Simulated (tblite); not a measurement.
Species: C7H18AlN.
Numbering: `[CH3:1][CH2:2][C:3]1([AlH2-:4][NH3+:5])[CH2:6][CH2:7][CH2:8][CH2:9]1` (hydrogens: H10, H11, H12 on C1; H13, H14 on C2; H15, H16 on Al4; H17, H18, H19 on N5; H20, H21 on C6; H22, H23 on C7; H24, H25 on C8; H26, H27 on C9)

Computed with GFN2-xTB (tblite), gas phase: L-BFGS steps from a force-field or distance-geometry start until the largest atomic force falls under 0.01 eV/Å.

Geometry at step 4:
```
atom  x, y, z in Å
C1      1.3536   -1.9090    1.1676
C2      0.9315   -1.4083   -0.2066
C3     -0.0876   -0.2502   -0.1757
Al4     0.4854    1.4206    0.7865
N5      2.4488    1.7518    0.0512
C6     -0.5602    0.0827   -1.6084
C7     -1.9819    0.6320   -1.4818
C8     -2.5175    0.1483   -0.1325
C9     -1.4047   -0.6811    0.5042
H10     2.0524   -2.7358    1.0708
H11     1.8257   -1.1244    1.7519
H12     0.4970   -2.2642    1.7250
H13     0.5296   -2.2569   -0.7705
H14     1.8262   -1.0708   -0.7411
H15    -0.2208    2.7113    0.3297
H16     0.7368    1.2511    2.2853
H17     3.0910    1.0851    0.4733
H18     2.4696    1.6418   -0.9596
H19     2.7389    2.6954    0.2921
H20    -0.5687   -0.8126   -2.2353
H21     0.0904    0.8184   -2.0919
H22    -2.6055    0.2828   -2.3040
H23    -1.9778    1.7198   -1.5120
H24    -3.4214   -0.4461   -0.2564
H25    -2.7722    1.0008    0.4953
H26    -1.3772   -0.5148    1.5852
H27    -1.6011   -1.7416    0.3382
```

**Question.** Give the atomic forces at this geometry.

**Answer.** 
| atom | Fx (eV/Å) | Fy (eV/Å) | Fz (eV/Å) |
| --- | --- | --- | --- |
| C1 | -0.030 | 0.011 | 0.014 |
| C2 | -0.069 | 0.030 | -0.126 |
| C3 | -0.102 | -0.098 | -0.043 |
| Al4 | -0.051 | 0.008 | -0.056 |
| N5 | -0.346 | -0.064 | 0.141 |
| C6 | 0.049 | -0.047 | -0.037 |
| C7 | 0.066 | 0.008 | -0.075 |
| C8 | 0.015 | -0.014 | 0.030 |
| C9 | 0.037 | -0.136 | 0.022 |
| H10 | 0.100 | -0.051 | -0.026 |
| H11 | 0.005 | 0.188 | 0.003 |
| H12 | -0.153 | -0.036 | 0.058 |
| H13 | -0.101 | -0.051 | -0.042 |
| H14 | 0.043 | 0.002 | -0.088 |
| H15 | 0.072 | 0.279 | -0.121 |
| H16 | 0.157 | 0.056 | 0.361 |
| H17 | 0.009 | 0.041 | -0.045 |
| H18 | 0.054 | 0.029 | 0.022 |
| H19 | 0.041 | -0.030 | -0.032 |
| H20 | 0.046 | -0.094 | -0.010 |
| H21 | 0.052 | 0.003 | -0.035 |
| H22 | -0.038 | 0.000 | -0.058 |
| H23 | 0.062 | 0.080 | 0.016 |
| H24 | -0.082 | -0.033 | 0.019 |
| H25 | 0.053 | 0.078 | 0.094 |
| H26 | 0.080 | -0.011 | 0.055 |
| H27 | 0.032 | -0.146 | -0.040 |

The largest, 0.40 eV/Å, acts on H16; the rms over all components is 0.092 eV/Å. The forces sum to zero within rounding, as they must for an isolated molecule in no field.

**Question.** Give the force on H16 in Eh/bohr and in nN.

**Answer.** 0.398 eV/Å ÷ 51.422 = 0.00773 Eh/bohr, and 0.398 eV/Å × 1.602 = 0.64 nN.

**Question.** How far is this geometry from the end of the optimisation?

**Answer.** 0.203 eV above it, and 0.383 Å rms away after alignment. The bonds farthest from their final lengths, with half the difference of the two atoms' forces along the bond (positive lengthens):

```csv
bond,now (Å),final (Å),force along bond (eV/Å)
Al4–N5,2.123,2.065,-0.18
Al4–H15,1.541,1.576,+0.09
Al4–H16,1.529,1.563,+0.22
C3–Al4,2.011,2.040,+0.05
C8–H25,1.089,1.104,+0.05
C2–C3,1.543,1.533,-0.04
```

The angle farthest from its final value is N5–Al4–H15, 101.0° against 91.9°.

Of the 6 listed bonds off by 0.010 Å or more, this force points towards the final length in 6.

What follows is the cost of the whole relaxation. Hardware: an Arm Neoverse V2 with one thread, shared host with 96 logical CPUs at a one-minute load of 32. Cost: 1.2 s of wall time.
